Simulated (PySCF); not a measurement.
CH3BFI (SMILES CB(F)I), singlet, geometry from GFN2-xTB (core potentials on I). Base run: PySCF with DF-R2SCAN/def2-SV(P).

Input for PySCF:
```python
from pyscf import gto, scf, dft

mol = gto.Mole()
mol.atom = '''
    B     0.49254947    0.75982620   -0.93338629
    F     1.78981199    0.95147662   -0.94788553
    I    -0.26138611   -0.48437521    0.60492423
    C    -0.44025094    1.42417332   -2.00627773
    H    -1.19183867    2.06127275   -1.53873908
    H    -0.99825184    0.67314066   -2.56659652
    H     0.11400497    2.03001232   -2.72008091
'''
mol.basis = 'def2-sv(p)'
mol.ecp = {'I': 'def2-sv(p)'}
mol.verbose = 4
mol.max_memory = 1800
mol.build()

mf = dft.RKS(mol)
mf.xc = 'r2scan'
mf = mf.density_fit(auxbasis='def2-universal-jkfit')
mf.kernel()
```

All variants below ran on the same shared machine, one core each. Differences are taken from the largest basis of the def2 family in the series, which isn't the basis-set limit (def2-QZVPP: -462.522686 Eh). The cheapest run took about 16 core-seconds (a rough figure).

| setting | basis functions | cost, times the cheapest (rough) | difference in total energy (mEh) |
|---|---|---|---|
| def2-SV(P) | 74 | 1 | 227.45 |
| def2-SVP | 83 | 1 | 217.36 |
| def2-TZVP | 161 | 2 | 11.96 |
| def2-TZVPP | 185 | 3 | 10.73 |
| def2-QZVPP | 343 | 8 | reference |

Times come from a shared machine, hold the start-up and are rough. Total energies converge more slowly with the basis than energy differences do.
